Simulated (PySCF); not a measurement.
Compound: [OsCp(CO)2(CS)]+, C₈H₅O₂OsS (charge +1 and singlet state).
Bonds: Os1–C2, Os1–C3, Os1–C4, Os1–C5, Os1–C6, Os1–C12, Os1–C14, Os1–C16, C2–C3, C2–C6, C3–C4, C4–C5, C5–C6, C12–O13, C14–O15, C16–S17. Hydrogens: H7 on C2; H8 on C3; H9 on C4; H10 on C5; H11 on C6.

The calculation used TDDFT CAM-B3LYP/def2-SVPD, vertical, gas phase, core orbitals frozen in the response, def2 core potentials past Kr in PySCF. Geometry: PBE0-D3(BJ)/def2-SVP; no solvent, vibrations or thermal averaging. Spin–orbit coupling is left out.

```json
{"state": "S1", "E (eV)": "4.05", "λ (nm)": "306.2", "f": "0.0002", "|μ| (D)": "0.13", "main configurations (H = HOMO, L = LUMO)": "H→L (90%)"}
{"state": "S2", "E (eV)": "4.46", "λ (nm)": "277.8", "f": "0.011", "|μ| (D)": "0.81", "main configurations (H = HOMO, L = LUMO)": "H→L+1 (52%), H-2→L (28%), H-1→L (13%)"}
{"state": "S3", "E (eV)": "4.67", "λ (nm)": "265.5", "f": "0.0008", "|μ| (D)": "0.21", "main configurations (H = HOMO, L = LUMO)": "H-2→L+1 (52%), H-1→L+1 (38%)"}
{"state": "S4", "E (eV)": "5.02", "λ (nm)": "247.1", "f": "0.016", "|μ| (D)": "0.91", "main configurations (H = HOMO, L = LUMO)": "H-1→L (62%), H→L+2 (12%), H-2→L (9%)"}
{"state": "S5", "E (eV)": "5.10", "λ (nm)": "243.2", "f": "0.0005", "|μ| (D)": "0.16", "main configurations (H = HOMO, L = LUMO)": "H-1→L+2 (31%), H-1→L+1 (30%), H-2→L+1 (26%)"}
{"state": "S6", "E (eV)": "5.29", "λ (nm)": "234.6", "f": "0.029", "|μ| (D)": "1.20", "main configurations (H = HOMO, L = LUMO)": "H→L+2 (55%), H-2→L (11%)"}
{"state": "S7", "E (eV)": "5.31", "λ (nm)": "233.4", "f": "0.0044", "|μ| (D)": "0.47", "main configurations (H = HOMO, L = LUMO)": "H-1→L+2 (27%), H-1→L+1 (21%), H→L+3 (17%)"}
{"state": "S8", "E (eV)": "5.54", "λ (nm)": "223.8", "f": "0.0031", "|μ| (D)": "0.39", "main configurations (H = HOMO, L = LUMO)": "H→L+3 (48%), H-1→L+2 (27%)"}
{"state": "S9", "E (eV)": "5.67", "λ (nm)": "218.8", "f": "0.038", "|μ| (D)": "1.34", "main configurations (H = HOMO, L = LUMO)": "H-1→L+3 (45%), H-2→L (12%), H→L+2 (8%)"}
{"state": "S10", "E (eV)": "5.73", "λ (nm)": "216.3", "f": "0.0020", "|μ| (D)": "0.30", "main configurations (H = HOMO, L = LUMO)": "H-2→L+2 (66%)"}
```

Triplets (Tamm–Dancoff): T1 3.71 eV, H→L+1 (67%), H-2→L (12%); T2 3.81 eV, H→L (83%); T3 4.01 eV, H-2→L (48%), H-1→L (19%), H→L+1 (19%); T4 4.45 eV, H-2→L+1 (53%), H-1→L+1 (32%).

The lowest singlet comes at 306 nm (391 kJ/mol) in the ultraviolet; it is dark (f under 0.0005); its leading configuration is HOMO→LUMO (90%). The most intense listed level is S9 at 5.67 eV (219 nm, f = 0.038), 1.62 eV above S1. For S1 the Löwdin share of osmium is 35% in HOMO and 8% in LUMO. The listed states span 1.68 eV, and the widest gap between neighbours is 0.41 eV (S1 to S2). Of the 10 states listed, 4 reach f = 0.01 and 2 stay under 0.0005. Weighted by f, the mean energy of these states is 5.31 eV. The window holds the lowest 10 singlets.

Timing: the TDDFT CAM-B3LYP/def2-SVPD run behind this (17 atoms in its input) needed 4.9 min of wall time on one thread of Arm Neoverse V1, with a peak memory of 1.8 GiB. The host was shared with other jobs, which can slow a run.
